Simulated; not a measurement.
Lr2+, configuration [Hg] 5f14 6p4 7s1 6f2 (not the ground configuration). Calculated with a radial shooting solver on a logarithmic mesh with Libxc functionals: scalar-relativistic Kohn-Sham, r2SCAN, spin-polarised, spherical densities, finite nucleus; open shells are filled with parallel spins first (spin-orbit coupling, left out, can overturn this in heavy ions); meta-GGA in the generalised Kohn-Sham scheme; Fermi nuclear charge, rms radius 5.95 fm (estimated from 0.836 A^(1/3) + 0.57 fm).

Unscreened Slater integrals over Kohn-Sham orbitals (hartree). They are taken over the spin-up orbitals. Empty in this configuration: 6d.

F0(6f,6f): 0.19801
F2(6f,6f): 0.10637
F4(6f,6f): 0.070385
F6(6f,6f): 0.051841
F0(6f,7s): 0.23709
G3(6f,7s): 0.067010
F0(6f,5f): 0.25646
F2(6f,5f): 0.030129
F4(6f,5f): 0.010465
F6(6f,5f): 0.0061028
G0(6f,5f): 0.0069198
G2(6f,5f): 0.0075583
G4(6f,5f): 0.0058422
G6(6f,5f): 0.0045642
F0(6f,6p): 0.25174
F2(6f,6p): 0.049913
G2(6f,6p): 0.010156
G4(6f,6p): 0.0076458
F0(6f,6d): 0.24551
F2(6f,6d): 0.080000
F4(6f,6d): 0.041696
G1(6f,6d): 0.057870
G3(6f,6d): 0.036282
G5(6f,6d): 0.025945
F0(7s,7s): 0.33414
F0(7s,5f): 0.42081
G3(7s,5f): 0.024986
F0(7s,6p): 0.40036
G1(7s,6p): 0.047240
F0(7s,6d): 0.37025
G2(7s,6d): 0.13256
F0(5f,5f): 0.94456
F2(5f,5f): 0.47161
F4(5f,5f): 0.30931
F6(5f,5f): 0.22769
F0(5f,6p): 0.71722
F2(5f,6p): 0.30630
G2(5f,6p): 0.18260
G4(5f,6p): 0.13805
F0(5f,6d): 0.54060
F2(5f,6d): 0.17269
F4(5f,6d): 0.089900
G1(5f,6d): 0.081499
G3(5f,6d): 0.065983
G5(5f,6d): 0.051138
F0(6p,6p): 0.62494
F2(6p,6p): 0.34382
F0(6p,6d): 0.50340
F2(6p,6d): 0.24620
G1(6p,6d): 0.27290
G3(6p,6d): 0.17216
F0(6d,6d): 0.43873
F2(6d,6d): 0.23609
F4(6d,6d): 0.15853

Derived for the open shells (J is the average intra-shell exchange parameter used in DFT+U). 6p: J = F2/5 = 0.06876 hartree. 6f: F4/F2 = 0.662, F6/F2 = 0.487, J = (286 F2 + 195 F4 + 250 F6)/6435 = 0.008875 hartree.

Time and hardware: the calculation behind this took 0.49 s (wall time) on one thread (processor not recorded).
